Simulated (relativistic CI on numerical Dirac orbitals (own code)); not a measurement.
Fm14+: q coefficients and field-shift factors

These numbers are calculated, not measured: Dirac-Coulomb-Breit CI, orbitals from a KLI potential per configuration, derivatives by finite differences, unscaled Slater integrals, QED left out (own radial code, finite nucleus).

Configurations in the expansion (outside the closed core [Xe] 4f14 5d10 6s2): 5f⁵6p, 5f⁵7s. The list is cut by size and lacks configurations that can hold low levels.

With x = (α/α₀)² − 1 an excitation energy changes as ω = ω₀ + qx; K = 2q/ω₀ is the relative enhancement. Terms are leading LS components, so labels can repeat. The field-shift factor is F = δν/δ⟨r²⟩ for the transition from the lowest level.

Lowest level 5f⁵6p ⁷I3.

| Level | ω₀ (cm⁻¹) | q (cm⁻¹) | K | F (GHz/fm²) |
| --- | --- | --- | --- | --- |
| 5f⁵6p ⁵G2 | 10114.1 | 6711 | 1.33 | -0.976 |
| 5f⁵6p ⁷I4 | 11163.2 | 13920 | 2.49 | 7.55 |
| 5f⁵6p ⁵G3 | 13593.8 | 6975 | 1.03 | 6.22 |
| 5f⁵6p ⁷G1 | 16672.0 | 10310 | 1.24 | 9.83 |
| 5f⁵6p ⁷G2 | 17387.0 | 7927 | 0.912 | 3.7 |
| 5f⁵6p ⁷I5 | 19339.6 | 19180 | 1.98 | 11.3 |
| 5f⁵6p ⁷G3 | 24937.2 | 18540 | 1.49 | 2.84 |
| 5f⁵6p ⁷I6 | 25622.6 | 19610 | 1.53 | 12.2 |
| 5f⁵6p ⁵G4 | 26407.1 | 20220 | 1.53 | 9.61 |
| 5f⁵6p ⁵I7 | 30308.7 | 16300 | 1.08 | 10.5 |
| 5f⁵6p ³M8 | 30551.5 | 8191 | 0.536 | 7.46 |
| 5f⁵6p ⁵G3 | 30948.8 | 20540 | 1.33 | 8.15 |
| 5f⁵6p ⁵D2 | 31355.7 | 22100 | 1.41 | 1.88 |
| 5f⁵6p ⁷G4 | 33188.8 | 26140 | 1.57 | 6.12 |
| 5f⁵6p ⁵D1 | 33724.8 | 24040 | 1.43 | 1.24 |
| 5f⁵6p ⁵G5 | 35941.7 | 24100 | 1.34 | 10.5 |
| 5f⁵6p ⁵D0 | 37157.2 | 28990 | 1.56 | -1.76 |
| 5f⁵6p ⁵H3 | 37885.0 | 22830 | 1.2 | 13.7 |
| 5f⁵6p ⁵G2 | 38148.0 | 19380 | 1.02 | 13.2 |
| 5f⁵6p ⁷G5 | 40430.6 | 30330 | 1.5 | 5.31 |
| 5f⁵6p ⁵L6 | 40683.4 | 21220 | 1.04 | 12 |
| 5f⁵6p ⁵M7 | 41497.6 | 22320 | 1.08 | 12 |
| 5f⁵6p ⁷D4 | 42242.2 | 30630 | 1.45 | 8.41 |

At this charge energies of transitions that change n are usually good to better than 1 %, and those within a shell (Δn = 0) to a few per cent. Terms inside the open d or f shell come out 10 to 20 % too wide with unscaled integrals. Levels and lines within the n = 5 or 6 shells can be off by up to 10 % or somewhat more, and those that change n by about 2 %, since core polarisation is missing.
